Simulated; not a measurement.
Ac34+, 55 electrons, occupied as [Kr] 4d10 4f9 (the NIST ground configuration).

Method: scalar-relativistic Kohn-Sham, BLYP, spin-polarised, spherical densities, finite nucleus; open shells are filled with parallel spins first (spin-orbit coupling, left out, can overturn this in heavy ions); Fermi nuclear charge, rms radius 5.6697 fm; computed with a radial shooting solver on a logarithmic mesh with Libxc functionals.

Energy parts (eV):
| part | energy |
|---|---|
| total | -682847.76 |
| kinetic | 794118.99 |
| electron-nucleus | -1654412.03 |
| Hartree | 188330.22 |
| exchange-correlation | -10884.95 |

Orbitals (lengths in bohr, moments of r in powers of bohr):
1s down: occ. 1; eigenvalue (eV) -108178.4; <r> 0.01433
1s up: occ. 1; eigenvalue (eV) -108178.4; <r> 0.01433
2s up: occ. 1; eigenvalue (eV) -20925.05; <r> 0.06020
2s down: occ. 1; eigenvalue (eV) -20924.79; <r> 0.06020
2p up: occ. 3; eigenvalue (eV) -17771.09; <r> 0.05560
2p down: occ. 3; eigenvalue (eV) -17770.87; <r> 0.05560
3s up: occ. 1; eigenvalue (eV) -6079.040; <r> 0.1550
3s down: occ. 1; eigenvalue (eV) -6072.432; <r> 0.1549
3p up: occ. 3; eigenvalue (eV) -5193.974; <r> 0.1583
3p down: occ. 3; eigenvalue (eV) -5187.068; <r> 0.1582
3d up: occ. 5; eigenvalue (eV) -4387.692; <r> 0.1437
3d down: occ. 5; eigenvalue (eV) -4382.361; <r> 0.1435
4s up: occ. 1; eigenvalue (eV) -2307.303; <r> 0.3290
4s down: occ. 1; eigenvalue (eV) -2297.602; <r> 0.3294
4p up: occ. 3; eigenvalue (eV) -2006.555; <r> 0.3492
4p down: occ. 3; eigenvalue (eV) -1997.479; <r> 0.3496
4d up: occ. 5; eigenvalue (eV) -1695.479; <r> 0.3560
4d down: occ. 5; eigenvalue (eV) -1686.495; <r> 0.3566
4f up: occ. 7; eigenvalue (eV) -1372.892; <r> 0.3400
4f down: occ. 2; eigenvalue (eV) -1362.636; <r> 0.3410

The highest occupied level is 4f down at -1362.6 eV. For comparison, the ionisation energy in NIST's Atomic Spectra Database is 1380 eV (theoretical). In exact Kohn-Sham theory the highest level is minus the ionisation energy, but local and semilocal functionals leave it too shallow, through self-interaction and a potential that decays too fast; potentials with the right tail come closer. The electron density at the nucleus is 5.304e+06 e/bohr^3 (large components only). Summed over all electrons, <r^2> = 4.225 bohr^2, which gives a Langevin (diamagnetic) susceptibility term of -3.35 x 10^-6 cm^3/mol. The spin density at the nucleus is -72.0 e/bohr^3 (1s 0.2, 2s -15.5, 3s -141.2, 4s 84.5). The density falls to 0.001 e/bohr^3 at r = 1.09 bohr.

Run time: the run behind this took 0.2 s of wall time on one thread (processor not recorded).
